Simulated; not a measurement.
`C[CH](N)[GaH2]` + `[CH3][Al]([OH])[SeH]` → `[CH3][Al]([OH])[Se][GaH2]` + `CCN`  (ligand exchange at a Ga–C bond)

Program: an electronic-structure code. Geometries: PBE0-D4/def2-TZVP. ΔE: electronic, gas phase. CCSD(T)/CBS is the MP2 limit (def2-TZVPP, def2-QZVPP) plus CCSD(T) − MP2 in def2-TZVPP, frozen cores. Functionals use def2-TZVPP. B3LYP here is the variant with VWN-RPA as its local correlation; programs differ in this. For Ga, Se outer-core shells are correlated without core-valence functions, which leaves a few kJ/mol of doubt a bond. Scalar relativity is left out up to krypton. One conformer a species, not always the lowest. Close contacts that the SMILES don't draw, and that count in the energies: Ga···N 2.54 Å in `C[CH](N)[GaH2]`; Ga···O 2.10 Å in `[CH3][Al]([OH])[Se][GaH2]`.

Question: Is it downhill or uphill in electronic energy at CCSD(T)/CBS, and by how much? (Estimate.)

Answer: Computed: Downhill: ΔE = -1.90 eV.

Question: What do these levels give: r2SCAN-D4, B3LYP-D4, ωB97M-V, B2PLYP, MP2/def2-SVP, SCS-MP2/def2-QZVPP? (Best estimate.)

Answer: the program gave: r2SCAN-D4 -1.90, B3LYP-D4 -1.83, ωB97M-V -1.94, B2PLYP -1.89, MP2/def2-SVP -2.12, SCS-MP2/def2-QZVPP -1.94 eV.

Largest T1 diagnostic among the species: 0.014.

From PBE to PBE0 (25 % exact exchange), in def2-TZVPP and without D4, ΔE moves by −0.18 eV. At CCSD(T), def2-SVP lies −0.17 eV from the extrapolated value and def2-TZVPP −0.05 eV. In def2-TZVPP, CCSD(T) changes the Hartree–Fock value by +0.22 eV (the triples alone add +0.02 eV) and MP2 changes it by +0.19 eV.

Wall times of runs on species here (9 to 12 atoms): CCSD(T)/def2-SVP single point (4 runs), 1.2 to 13 s each on 2 to 4 threads, plus one NVIDIA H100 GPU for one of the runs; PBE0-D4/def2-TZVP vibrational analysis (4 runs), 47 s to 3.2 min each on 2 to 4 threads, plus one NVIDIA H100 GPU for 2 of the runs. The processor was AMD EPYC 7R13 (where recorded). Some hosts and some GPUs were shared with other jobs. The program was a development build.
